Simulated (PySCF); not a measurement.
**Unknown compound**

The spectra below were simulated for a compound C5H5F3.

1H NMR (500 MHz, computed): δ 7.49 (m, 1H), 6.93 (m, 1H), 6.07 (m, 1H), 5.56 (m, 2H).

13C{1H} NMR (computed): δ 162.5 (C, dd, J = 301.3, 30.1 Hz), 150.3 (CH, dd, J = 330.9, 65.7 Hz), 134.3 (CH, d, J = 11.2 Hz), 120.6 (CH, ddd, J = 17.1, 13.7, 5.2 Hz), 86.4 (CH2, d, J = 230.8 Hz).

In vacuum, non-relativistic, one conformer, fast rotation and ring inversion assumed for equivalent nuclei. Couplings computed with B3LYP/pcJ-1 (spin–dipole term only in couplings to heteroatoms); geometry: GFN2-xTB; NMR shieldings at PBE0/pcSseg-1/GIAO; PySCF 2.14.0 with density-fitted response routines.

Shifts are taken against calculated references (same method and geometry level): 1H (31.72 ppm), 13C (186.93 ppm) vs TMS.

Question: Choose the structure that fits.
A. FCC#CCC(F)F
B. CC1=C[C@H]1C(F)(F)F
C. FC(F)(F)[C@]12C[C@H]1C2
D. F/C=C(F)\C=C\CF
E. C=C(C)C(F)=C(F)F

Answer: D. 

- Rings plus π bonds: 2 (no ring in the answer).
- 5 carbon signals for 5 carbons: no two carbons are equivalent.
- Carbon types of the structure: 1 × C, 3 × CH, 1 × CH2, which accounts for all hydrogens.
- δC 162.5: fully substituted alkene carbon; the olefinic region.
- δC 150.3, 134.3, 120.6: alkene CH; an sp2 carbon of a C=C bond.
- δC 86.4: allylic sp3 CH2 bonded to F; deshielded by the electronegative neighbour.
- δH 7.49, 6.93, 6.07: hydrogen on an alkene CH; olefinic region.
- δH 5.56: hydrogen on an allylic sp3 CH2 bonded to F; its carbon carries F, hence the downfield position.

The others: FCC#CCC(F)F would give 3 signals for carbon-bound and other non-exchanging H, not 4; FC(F)(F)[C@]12C[C@H]1C2 would give 4 carbon signals, not 5; CC1=C[C@H]1C(F)(F)F would give 3 signals for carbon-bound and other non-exchanging H, not 4; C=C(C)C(F)=C(F)F would give 3 signals for carbon-bound and other non-exchanging H, not 4.

C–F couplings over four or more bonds (about 3 Hz to the para carbon of a fluoroarene) are left out. Common functionals overestimate the size of one-bond C–F couplings by tens of Hz; these are unscaled. Splittings below 1 Hz are ignored in the labels, and close J values are merged. Unscaled 3J(H,H) at this level run about 10 % above measured values. Shifts are as computed. Against solution values, carbons near 30 ppm lie about +3 ppm off and those near 130 ppm about +5 ppm. Of 1309 compounds with measured shifts, 239 miss one by over three times the rms of a fit or turn the order of signals round; such compounds aren't used in these exercises. Couplings across =CH–CH2 type bonds come from one rotamer and its mirror image, and can be 1–2 Hz further off. Vicinal couplings across rotatable single bonds and in flexible rings belong to the one computed conformer; a conformer average would change them.

Wall times with 13 atoms in the input: PBE0/pcSseg-1 NMR shielding (5 runs), 9.7 to 41 s each; B3LYP/pcJ-1 indirect spin-spin coupling, 77 s. They ran on one thread of various AMD EPYC and Arm Neoverse processors (where recorded). Each time covers all that its run computed. Some hosts were shared, so the times are rough.
